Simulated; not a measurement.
BBrH5NSSi, SMILES `NB(S)[SiH2]Br`. The species carries charge 0 and has multiplicity 1.

```tsv
atom	x (Å)	y (Å)	z (Å)
N1	1.278	1.053	-0.434
B2	0.038	0.668	0.057
S3	-1.112	1.924	0.690
Si4	-0.470	-1.277	0.062
Br5	1.226	-2.467	-0.802
H6	1.933	0.375	-0.791
H7	1.607	2.004	-0.472
H8	-2.113	1.098	1.030
H9	-0.720	-1.809	1.427
H10	-1.667	-1.568	-0.768
```

(1) What are the harmonic wavenumbers in cm⁻¹ at PBE0-D4/def2-TZVP (finite differences of forces, unscaled)? (An estimate is asked.)

(2) Is this a minimum?

(3) Give the ideal-gas thermochemistry at 298.15 K and 1 bar (rigid rotor, harmonic oscillator; point group Cs, symmetry number 1).

## Answers

(1) The program gave: 35, 89, 171, 244, 294, 324, 420, 490, 549, 581, 613, 682, 754, 815, 853, 939, 1100, 1363, 1635, 2220, 2226, 2718, 3590, 3688.

(2) Yes, all 24 modes are real.

(3) Zero-point energy 157.9 kJ/mol; H(298) − E = 181.0 kJ/mol; entropy 380.2 J/(mol·K), of which translation 172.9, rotation 122.4, vibration 84.9; G(298) − E = 67.6 kJ/mol. Modes under 100 cm⁻¹ are hindered rotations or soft bends, so the harmonic entropy is rough.

Wall times of runs on this molecule (10 atoms): PBE0-D4/def2-TZVP relaxation, 53 s; PBE0-D4/def2-TZVP vibrational analysis, 3.4 min. They ran on 4 threads of Arm Neoverse V2. The hosts were shared, so the times are rough. The program was a development build.
